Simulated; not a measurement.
Total energies of cis-WO2(fmdMe)2 (C₆H₁₄N₄O₂W) from the program at PBE-D4/def2-TZVP, gas phase (1 Eh = 27.2114 eV = 2625.5 kJ/mol). The reference geometry is relaxed at PBE-D4/def2-SVP.

Cartesian coordinates in Å:
```
W -1.1155 0.1832 0.8754
O -2.2818 1.4668 0.8157
O -1.5688 -0.8340 2.2064
N 0.4810 1.3819 -0.4188
C 0.8844 1.8323 -1.7180
C 1.1838 1.5321 0.6706
N 0.6088 0.9758 1.7588
C 1.1672 1.0025 3.0897
H 0.9930 0.9731 -2.4178
H 1.8552 2.3788 -1.6967
H 0.1192 2.5079 -2.1584
H 2.1712 2.0498 0.7288
H 0.6426 1.7351 3.7417
H 2.2445 1.2755 3.0621
H 1.0727 0.0072 3.5686
N -1.7435 -0.7901 -0.8682
C -2.8999 -0.7200 -1.7295
C -0.6899 -1.6134 -1.0583
N 0.2283 -1.4982 -0.1380
C 1.4682 -2.2167 -0.1287
H -3.7824 -1.2222 -1.2757
H -2.6942 -1.2035 -2.7092
H -3.1801 0.3364 -1.9150
H -0.6342 -2.3022 -1.9352
H 2.3312 -1.5161 -0.1939
H 1.5495 -2.9365 -0.9754
H 1.5895 -2.7853 0.8188
```

| state | geometry | energy (Eh) |
| --- | --- | --- |
| charge 0 singlet | reference | -673.38984 |
| charge 1 doublet | reference | -673.11322 |
| charge 1 doublet | relaxed at PBE-D4/def2-SVP | -673.11794 |
| charge -1 doublet | reference | -673.38843 |

In the def2 sets W takes a core potential; there is no spin–orbit coupling. Single mean-field runs in def2-TZVP are fitted with def2-universal-jkfit.

**Question.** Work out the vertical ionisation energy to the doublet.

**Answer.** E(charge 1 doublet) − E(charge 0 singlet) = -673.11322 − (-673.38984) = 0.27662 Eh = 7.53 eV. For comparison, −ε of the highest occupied level is 5.24 eV at this level, 2.29 eV less.

**Question.** Work out the vertical electron affinity, to the doublet.

**Answer.** E(charge 0 singlet) − E(charge -1 doublet) = -673.38984 − (-673.38843) = -0.00141 Eh = -0.04 eV; so near zero that its sign isn't settled. The basis lacks diffuse functions, which makes affinities too small.

**Question.** Give the fundamental gap IE − EA, the Mulliken electronegativity (IE + EA)/2 and the hardness (IE − EA)/2.

**Answer.** From the values in Eh: IE − EA = 0.27662 − (-0.00141) = 0.27803 Eh = 7.57 eV; (IE + EA)/2 = 3.74 eV; (IE − EA)/2 = 3.78 eV. The HOMO–LUMO gap of the same run is 3.01 eV, 4.56 eV smaller than the fundamental gap.

**Question.** How much does the charge 1 doublet relax, and what is the adiabatic ionisation energy?

**Answer.** Relaxation: -673.11322 − (-673.11794) = 0.00472 Eh = 0.13 eV. Adiabatic ionisation energy: 0.27190 Eh = 7.40 eV, without zero-point energy. 

At PBE-D4/def2-TZVP the highest occupied level of the charge -1 doublet lies above zero (up to 2.35 eV). Energy differences put its binding near zero (-0.04 eV; vertical, to the charge 0 singlet, at PBE-D4/def2-TZVP), which leaves it undecided.

Time and hardware: 4 timed runs behind this (PBE-D4/def2-TZVP single point; inputs of 27 atoms) took 8.5 to 14 s of wall time each, on one NVIDIA H100 GPU, with 2 threads of AMD EPYC 7R13. Launch command: `dft run in.yaml --threads 2 --pin off --events-out ev --progress --plain --max-ram 32768MiB --backend cuda --devices 0, --max-vram 18GiB`. The hosts and some GPUs were shared, so the times are rough. The program was a development build.
